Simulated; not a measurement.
Relaxation path of [H9Si4]+ (multiplicity 1). Level of theory: PBE0/def2-TZVP, unrestricted.

```xyz
13

Si     2.9692     1.2268     0.3984
Si     0.7347     0.9379    -0.4009
Si    -0.4645    -1.0560     0.1911
Si    -2.7519    -0.9466    -0.1795
H      3.8767     0.1205     0.6377
H      3.7551     2.3801     0.7969
H      0.1569     2.1667     0.1020
H      1.0104     1.1776    -1.7885
H      0.3018    -2.1142    -0.5737
H     -0.0022    -1.2469     1.5797
H     -3.4103    -0.8560     1.1311
H     -2.9942     0.3416    -0.9307
H     -3.1817    -2.1315    -0.9637
```
Charge +1, spin multiplicity 1.

Energy above the end point at the optimiser's evaluations (trial steps that it rejected included):

```
evaluation  kcal/mol
----------  --------
1              27.15
4              20.43
7              19.18
11             16.25
14             13.59
17             13.15
20             12.74
23             11.53
26              3.30
30              0.83
33              0.00
36              0.00
```

Distances along the way (Å):

| evaluation | Si1–H10 |
|---|---|
| 1 | 4.04 |
| 8 | 3.78 |
| 15 | 2.94 |
| 22 | 2.70 |
| 29 | 1.70 |
| 36 | 1.67 |

Outcome: it rearranges (formed Si1–H10); minimum (C1). No other multiplicity that converged ends lower. <S²> = 0.00.
